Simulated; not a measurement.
TiCp2(OMe) (C11H13OTi) was relaxed with r2SCAN-D4 (def2-SVP) in these states: charge +1 singlet, charge -1 triplet, neutral doublet. The geometries follow in no particular order.

A:

```tsv
atom	x (Å)	y (Å)	z (Å)
Ti1	0.0462	0.0004	0.1017
C2	-0.2215	-0.5177	-2.1634
C3	-0.5727	0.8432	-1.9877
C4	-1.7235	0.8948	-1.1451
C5	-2.0975	-0.4370	-0.8322
C6	-1.1521	-1.3106	-1.4282
H7	0.6259	-0.8961	-2.7373
H8	-0.0462	1.7043	-2.4026
H9	-2.2421	1.8002	-0.8225
H10	-2.9473	-0.7366	-0.2195
H11	-1.1530	-2.4007	-1.3604
C12	0.9610	0.0192	2.3053
C13	0.4811	-1.2833	2.0310
C14	-0.9372	-1.2125	1.8717
C15	-1.3232	0.1434	2.0277
C16	-0.1429	0.9070	2.2734
H17	2.0059	0.3026	2.4259
H18	1.0907	-2.1870	1.9567
H19	-1.6024	-2.0572	1.6889
H20	-2.3393	0.5364	1.9834
H21	-0.0985	1.9886	2.4223
O22	1.7192	0.4432	-0.3120
C23	2.7083	0.7924	-1.2392
H24	2.3084	0.8478	-2.2678
H25	3.5176	0.0444	-1.2059
H26	3.1349	1.7710	-0.9641
```

B:

```xyz
26

Ti   -0.0331    0.1125   -0.1880
C    -0.9868   -2.0886   -0.0094
C    -0.3711   -2.0288   -1.2879
C    -1.0178   -1.0384   -2.0705
C    -2.0528   -0.4664   -1.2649
C    -2.0347   -1.1148    0.0051
H    -0.7099   -2.7554    0.8088
H     0.5259   -2.5756   -1.5809
H    -0.7636   -0.7583   -3.0938
H    -2.7447    0.3197   -1.5721
H    -2.7129   -0.9144    0.8362
C     1.2146    1.9631    0.7739
C     0.3891    1.4152    1.7909
C    -0.9695    1.5986    1.3825
C    -0.9655    2.2589    0.1185
C     0.3956    2.4886   -0.2583
H     2.3021    1.8904    0.7382
H     0.7307    0.9425    2.7132
H    -1.8549    1.3005    1.9464
H    -1.8478    2.5507   -0.4536
H     0.7424    2.9679   -1.1749
O     1.8383   -0.4661   -0.5140
C     2.5499   -1.2140    0.3714
H     2.1042   -2.2261    0.5882
H     2.6801   -0.7364    1.3836
H     3.5922   -1.4253    0.0112
```

C:

| atom | x (Å) | y (Å) | z (Å) |
| --- | --- | --- | --- |
| Ti1 | -0.073 | 0.082 | -0.074 |
| C2 | 1.607 | -0.641 | 1.470 |
| C3 | 1.546 | -1.606 | 0.436 |
| C4 | 0.255 | -2.199 | 0.456 |
| C5 | -0.470 | -1.610 | 1.528 |
| C6 | 0.354 | -0.626 | 2.140 |
| H7 | 2.450 | 0.019 | 1.680 |
| H8 | 2.334 | -1.818 | -0.289 |
| H9 | -0.103 | -2.986 | -0.209 |
| H10 | -1.490 | -1.857 | 1.820 |
| H11 | 0.086 | 0.001 | 2.991 |
| C12 | -1.425 | 1.507 | -1.386 |
| C13 | -1.731 | 1.784 | -0.028 |
| C14 | -2.360 | 0.630 | 0.516 |
| C15 | -2.421 | -0.358 | -0.495 |
| C16 | -1.826 | 0.175 | -1.673 |
| H17 | -0.887 | 2.169 | -2.064 |
| H18 | -1.535 | 2.719 | 0.499 |
| H19 | -2.709 | 0.518 | 1.544 |
| H20 | -2.825 | -1.365 | -0.385 |
| H21 | -1.721 | -0.338 | -2.630 |
| O22 | 1.275 | 0.962 | -0.937 |
| C23 | 2.620 | 1.161 | -1.172 |
| H24 | 3.265 | 0.451 | -0.610 |
| H25 | 2.927 | 2.186 | -0.882 |
| H26 | 2.857 | 1.043 | -2.247 |

**Question.** Judge from the bond lengths which geometry belongs to which state (an estimate).

**Answer.** A is the charge +1 singlet (Ti1–O22 1.779 Å, Ti1–C3 2.336 Å, Ti1–C4 2.342 Å); B is the charge -1 triplet (Ti1–O22 1.986 Å, Ti1–C3 2.431 Å, Ti1–C4 2.416 Å); C is the neutral doublet (Ti1–O22 1.827 Å, Ti1–C3 2.394 Å, Ti1–C4 2.365 Å).

At r2SCAN-D4/def2-SVP the highest occupied level of the relaxed charge -1 triplet lies above zero (up to 1.96 eV). Energy differences put its binding near zero (0.04 eV; each at its own geometry, to the charge 0 doublet, at PBE0-D4/def2-TZVP), which leaves it undecided.

Time and hardware: 3 timed runs behind this (r2SCAN-D4/def2-SVP relaxation; inputs of 26 atoms) needed 30 s to 3.7 min of wall time each, on one NVIDIA H100 GPU, with 2 threads of AMD EPYC 7R13. Launch command: `dft run in.yaml --threads 2 --pin off --events-out ev --progress --plain --max-ram 32768MiB --backend cuda --devices 0, --max-vram 18GiB`. The hosts and some GPUs were shared, so the times are rough. The program was a development build.
